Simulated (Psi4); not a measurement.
Here is a job for Psi4.
```
memory 2 GB

molecule mol {
0 1
C     0.002516   -0.004274    0.213843
C    -0.010288   -0.013517    1.409876
C     0.009017    0.011792   -1.231568
H    -0.034810   -0.014362    2.458140
H    -0.015690    1.040633   -1.590244
H     0.908339   -0.473778   -1.609429
H    -0.865304   -0.516494   -1.611373
}

set {
  basis 6-31g**
  reference rks
}

energy('wb97x')
print_variables()
```

Q: What dipole moment does WB97X/6-31G** in Psi4 give?

A: 0.71 D

Q: Estimate the total energy that WB97X/6-31G** returns for this input.

A: -116.6187 Eh

Q: What is the computed nuclear repulsion energy (WB97X/6-31G**)?

A: 59.1922 Eh

Q: Estimate the number of basis functions that WB97X/6-31G** returns for this input.

A: 65
